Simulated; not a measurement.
All-electron atom: the nobelium ion No3+ in [Rn] 5f12 7p1 (not the ground configuration). Calculated with a radial shooting solver on a logarithmic mesh with Libxc functionals: scalar-relativistic Kohn-Sham, BLYP, spin-polarised, spherical densities, finite nucleus; open shells are filled with parallel spins first (spin-orbit coupling, left out, can overturn this in heavy ions); Fermi nuclear charge, rms radius 5.9 fm (estimated from 0.836 A^(1/3) + 0.57 fm).

Normalised radial functions P(r) = r R(r), r in bohr:

r	6p up
0.0004909	0.0012
0.0007871	0.0024
0.001272	0.0052
0.002039	0.0107
0.003295	0.0220
0.005283	0.0436
0.008538	0.0824
0.01369	0.1382
0.02212	0.1879
0.03547	0.1514
0.05731	-0.0574
0.09189	-0.2591
0.1485	0.0147
0.2381	0.3568
0.3847	-0.2583
0.6168	-0.3592
0.9968	0.7309
1.598	0.8791
2.583	0.2763
4.14	0.0225
6.691	0.0002
10.73	0.0000

6p up: eigenvalue -61.486 eV, 4 radial nodes at r = 0.0517, 0.147, 0.332, 0.731 bohr, <r> = 1.47 bohr, 90 % of the charge inside 2.11 bohr.

Timing: the calculation behind this needed 0.27 s on one thread (processor not recorded).
